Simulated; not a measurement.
`[SiH3][InH2]` + `CB(F)[SiH3]` → `FB([SiH3])C[SiH3]` + `[InH3]`  (formal exchange of groups at the Si–In bond)

Calculated with an electronic-structure code (gas phase, PBE0-D4/def2-TZVP geometries, no zero-point term in ΔE). CCSD(T)/CBS adds triple-zeta CCSD(T) − MP2 to the extrapolated MP2 energy (def2 sets, frozen cores). Functionals use def2-TZVPP. def2 core potentials past Kr. For In outer-core shells are correlated without core-valence functions, which leaves a few kJ/mol of doubt a bond. One conformer a species, not always the lowest.

```tsv
level	ΔE (kJ/mol)
r2SCAN-D4	22.3
r2SCANh-D4	22.1
PBE	32.5
revPBE	35.4
BHLYP	24.6
MP2/def2-TZVPP	17.3
CCSD/def2-TZVPP	20.8
CCSD(T)/def2-TZVPP	19.6
```

(1) What does CCSD(T)/CBS give? (Best estimate.)

Largest T1 diagnostic among the species: 0.014.

Answers

(1) The calculation gave: +22.4 kJ/mol. The listed levels differ from it by -0.1, -0.3, 10.1, 13.0, 2.2, -5.1, -1.6, -2.8 kJ/mol.

The D4 term adds −7.4 kJ/mol with B3LYP and −4.1 kJ/mol with PBE0; it sums over pairs of atoms, weighted by their polarisabilities, and B3LYP, whose exchange is more repulsive, gets the larger term. From BLYP to BHLYP (50 % exact exchange), in def2-TZVPP and without D4, ΔE moves by −8.0 kJ/mol.

B3LYP here is the variant with VWN-RPA as its local correlation; programs differ in this.

CCSD(T)/CBS has its own doubt, a few kJ/mol and more with outer-core shells, so smaller differences from it don't rank the levels.

Wall-clock times of runs on species here (4 to 13 atoms): PBE0-D4/def2-TZVPP single point (4 runs), 1.1 to 4.4 s each; r2SCAN-D4/def2-TZVPP single point (4 runs), 2.3 to 7 s each; PBE0-D4/def2-TZVP relaxation (4 runs), 6.5 to 49 s each; PBE0-D4/def2-TZVP vibrational analysis (4 runs), 30 s to 3.5 min each. They ran on 2 to 4 threads of Arm Neoverse V1 (where recorded). Some hosts were shared with other jobs. The program was a development build.
